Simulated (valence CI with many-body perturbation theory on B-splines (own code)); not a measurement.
# Energy levels of Bk64+

Calculated by relativistic CI+MBPT: five valence electrons over a frozen Dirac-Fock core [Ar] 3d10, radial functions for each j: 11 s, 11 p, 10 d, 8 f, 5 g, 2 h, with the one-electron correlation potential Σ1, the two-electron term Σ2, the three-electron term Σ3, Breit, model QED; selected CI, second order for the rest, scaled by the run's own slope (own B-spline code, finite nucleus).

No measured spectrum was set against this ion. As an estimate, large intervals hold to a few tenths of a per cent, small ones and those within an open d or f shell to about a per cent. Among the levels kept, up to 2100 cm⁻¹ of a level comes from second order outside the variational space, and about a tenth of that is noise between levels of different J, which matters for small intervals.

Levels 91 to 135 of 167, with energies above the lowest level, (4s^2 4p1/2^2 4p3/2) J=3/2. "Leading %" is the weight of the configuration and term that name the level; weights of strongly mixed levels are sums over their largest components and can fall short. In the jj column 3d3/2^4 stands for four electrons in 3d with j = 3/2. Lifetimes count E1, E2, E3, M1 and M2 decay at the calculated energies, and are blank where another channel may lead or the interval is too uncertain; long ones can be off by a factor of two.

| No. | Configuration | Term | J | E (Ry) | Leading % | Second component | Lifetime | Leading jj |
| --- | --- | --- | --- | --- | --- | --- | --- | --- |
| 91 | 4s 4p2 4d2 | 4P | 3/2 | 84.067 | 28 | 23 % 4s 4p2 4d2 6D | 1.00 ps | 4s 4p1/2^2 4d3/2 4d5/2 (96 %) |
| 92 | 4s2 4p2 4d | 4F | 9/2 | 84.069 | 40 | 20 % 4s2 4p2 4d 2G | 6.75 ps | 4s^2 4p3/2^2 4d5/2 (60 %) |
| 93 | 4s 4p2 4d2 | 2G | 7/2 | 84.563 | 18 | 17 % 4s 4p2 4d2 4H | 1.08 ps | 4s 4p1/2^2 4d3/2 4d5/2 (80 %) |
| 94 | 4s2 4p2 4d | 2P | 1/2 | 84.568 | 60 | 24 % 4s2 4p2 4d 2S | 2.26 ps | 4s^2 4p3/2^2 4d5/2 (97 %) |
| 95 | 4s 4p2 4d2 | 2F | 5/2 | 84.788 | 25 | 13 % 4s 4p2 4d2 4G | 950 fs | 4s 4p1/2^2 4d3/2 4d5/2 (92 %) |
| 96 | 4s 4p2 4d2 | 2P | 3/2 | 84.946 | 12 | 8 % 4s 4p2 4d2 4F | 1.09 ps | 4s 4p1/2^2 4d3/2 4d5/2 (77 %) |
| 97 | 4s 4p2 4d2 | 2P | 1/2 | 85.453 | 34 | 21 % 4s 4p2 4d2 4D | 892 fs | 4s 4p1/2^2 4d3/2 4d5/2 (96 %) |
| 98 | 4s2 4p2 4d | 2D | 5/2 | 85.458 | 73 | 17 % 4s2 4p2 4d 4D | 49.2 ps | 4s^2 4p3/2^2 4d5/2 (98 %) |
| 99 | 4s 4p3 4f | 4F | 7/2 | 85.477 | 26 | 14 % 4s 4p3 4f 6F | 687 fs | 4s 4p1/2^2 4p3/2 4f5/2 (86 %) |
| 100 | 4s 4p3 4f | 4F | 5/2 | 85.528 | 26 | 18 % 4s 4p3 4f 6F | 732 fs | 4s 4p1/2^2 4p3/2 4f5/2 (88 %) |
| 101 | 4s 4p3 4f | 4D | 1/2 | 85.773 | 58 | 26 % 4s 4p3 4f 6F | 936 fs | 4s 4p1/2^2 4p3/2 4f5/2 (98 %) |
| 102 | 4s 4p3 4f | 4D | 3/2 | 85.780 | 29 | 21 % 4s 4p3 4f 6F | 802 fs | 4s 4p1/2^2 4p3/2 4f5/2 (80 %) |
| 103 | 4s 4p3 4f | 4G | 9/2 | 86.238 | 21 | 16 % 4s 4p3 4f 6F | 617 fs | 4s 4p1/2^2 4p3/2 4f5/2 (61 %) |
| 104 | 4s2 4p2 4d | 2P | 3/2 | 86.252 | 44 | 25 % 4s2 4p2 4d 2D | 512 fs | 4s^2 4p3/2^2 4d5/2 (96 %) |
| 105 | 4p5 | 2P° | 3/2 | 86.497 | 78 | 7 % 4s 4p3 4d 2P° | 128 fs | 4p1/2^2 4p3/2^3 (78 %) |
| 106 | 4s2 4p2 4d | 2D | 5/2 | 86.647 | 45 | 19 % 4s2 4p2 4d 4P | 355 fs | 4s^2 4p3/2^2 4d5/2 (89 %) |
| 107 | 4s 4p3 4f | 2F | 5/2 | 86.907 | 29 | 11 % 4s 4p3 4f 4G | 238 fs | 4s 4p1/2^2 4p3/2 4f5/2 (75 %) |
| 108 | 4s 4p3 4f | 4G | 11/2 | 87.308 | 51 | 26 % 4s 4p3 4f 6F | 1.83 ps | 4s 4p1/2^2 4p3/2 4f7/2 (98 %) |
| 109 | 4s 4p3 4f | 2F | 7/2 | 87.357 | 28 | 21 % 4s 4p3 4f 2G | 470 fs | 4s 4p1/2^2 4p3/2 4f7/2 (55 %) |
| 110 | 4s 4p3 4f | 4F | 3/2 | 87.403 | 34 | 28 % 4s 4p3 4f 2D | 213 fs | 4s 4p1/2^2 4p3/2 4f5/2 (90 %) |
| 111 | 4s 4p3 4f | 4F | 9/2 | 87.661 | 33 | 22 % 4s 4p3 4f 2G | 1.41 ps | 4s 4p1/2^2 4p3/2 4f7/2 (73 %) |
| 112 | 4s 4p3 4f | 4H | 7/2 | 87.801 | 11 | 10 % 4s 4p3 4f 4D | 355 fs | 4s 4p1/2^2 4p3/2 4f7/2 (44 %) |
| 113 | 4s 4p3 4f | 2F | 5/2 | 88.046 | 32 | 17 % 4s 4p3 4f 4F | 976 fs | 4s 4p1/2^2 4p3/2 4f7/2 (86 %) |
| 114 | 4s 4p3 4d | 6D° | 1/2 | 88.507 | 47 | 20 % 4s 4p3 4d 4D° | 522 fs | 4s 4p1/2 4p3/2^2 4d3/2 (98 %) |
| 115 | 4s 4p3 4d | 6D° | 3/2 | 88.519 | 35 | 24 % 4s 4p3 4d 4D° | 318 fs | 4s 4p1/2 4p3/2^2 4d3/2 (89 %) |
| 116 | 4s 4p3 4f | 2D | 3/2 | 88.615 | 44 | 22 % 4s 4p3 4f 4F | 1.57 ps | 4s 4p1/2^2 4p3/2 4f7/2 (91 %) |
| 117 | 4s 4p3 4d | 4F° | 5/2 | 88.683 | 37 | 26 % 4s 4p3 4d 6D° | 580 fs | 4s 4p1/2 4p3/2^2 4d3/2 (96 %) |
| 118 | 4s 4p3 4f | 2F | 7/2 | 89.033 | 31 | 9 % 4s 4p3 4f 2G | 268 fs | 4s 4p1/2^2 4p3/2 4f7/2 (82 %) |
| 119 | 4s 4p3 4f | 2G | 9/2 | 89.112 | 35 | 18 % 4s 4p3 4f 4F | 244 fs | 4s 4p1/2^2 4p3/2 4f7/2 (92 %) |
| 120 | 4s 4p3 4d | 4G° | 7/2 | 89.316 | 35 | 22 % 4s 4p3 4d 4F° | 413 fs | 4s 4p1/2 4p3/2^2 4d3/2 (97 %) |
| 121 | 4s 4p3 4f | 2D | 5/2 | 89.466 | 29 | 12 % 4s 4p3 4f 2F | 238 fs | 4s 4p1/2^2 4p3/2 4f7/2 (87 %) |
| 122 | 4s 4p3 4d | 2G° | 9/2 | 90.091 | 45 | 40 % 4s 4p3 4d 4G° | 468 fs | 4s 4p1/2 4p3/2^2 4d3/2 (97 %) |
| 123 | 4s2 4p 4d 4f | 4I | 9/2 | 90.124 | 58 | 30 % 4s2 4p 4d 4f 2H | 13.0 ps | 4s^2 4p1/2 4d3/2 4f5/2 (99 %) |
| 124 | 4s 4p3 4d | 4F° | 3/2 | 90.399 | 55 | 21 % 4s 4p3 4d 2D° | 193 fs | 4s 4p1/2 4p3/2^2 4d3/2 (95 %) |
| 125 | 4s 4p3 4d | 4P° | 5/2 | 90.961 | 26 | 22 % 4s 4p3 4d 4D° | 101 fs | 4s 4p1/2 4p3/2^2 4d3/2 (96 %) |
| 126 | 4s 4p2 4d2 | 4F | 9/2 | 91.010 | 28 | 11 % 4s 4p2 4d2 6D | 450 fs | 4s 4p1/2^2 4d5/2^2 (85 %) |
| 127 | 4s2 4p 4d 4f | 4G | 5/2 | 91.033 | 42 | 35 % 4s2 4p 4d 4f 2F | 513 fs | 4s^2 4p1/2 4d3/2 4f5/2 (97 %) |
| 128 | 4s 4p3 4d | 4D° | 7/2 | 91.070 | 30 | 28 % 4s 4p3 4d 2F° | 111 fs | 4s 4p1/2 4p3/2^2 4d3/2 (92 %) |
| 129 | 4s 4p3 4d | 4D° | 1/2 | 91.114 | 66 | 8 % 4s 4p3 4d 2S° | 130 fs | 4s 4p1/2 4p3/2^2 4d3/2 (92 %) |
| 130 | 4s 4p3 4d | 4P° | 3/2 | 91.213 | 32 | 24 % 4s 4p3 4d 4S° | 85.2 fs | 4s 4p1/2 4p3/2^2 4d3/2 (96 %) |
| 131 | 4s2 4p 4d 4f | 4H | 7/2 | 91.289 | 50 | 33 % 4s2 4p 4d 4f 2G | 880 fs | 4s^2 4p1/2 4d3/2 4f5/2 (98 %) |
| 132 | 4s 4p2 4d2 | 2D | 5/2 | 91.475 | 21 | 11 % 4s 4p2 4d2 4P | 475 fs | 4s 4p1/2^2 4d5/2^2 (89 %) |
| 133 | 4s 4p3 4d | 2D° | 3/2 | 91.540 | 27 | 23 % 4s 4p3 4d 4D° | 99.5 fs | 4s 4p1/2 4p3/2^2 4d3/2 (97 %) |
| 134 | 4s2 4p 4d 4f | 2D | 3/2 | 91.566 | 39 | 28 % 4s2 4p 4d 4f 4F | 703 fs | 4s^2 4p1/2 4d3/2 4f5/2 (97 %) |
| 135 | 4s 4p3 4d | 2F° | 5/2 | 91.616 | 29 | 18 % 4s 4p3 4d 4F° | 117 fs | 4s 4p1/2 4p3/2^2 4d3/2 (97 %) |

Where two levels of one J and parity lie close, their mixing, g and order are uncertain.

The run behind this needed 4.8 min on one thread of Arm Neoverse V1. The host was shared with other jobs, which can slow a run.
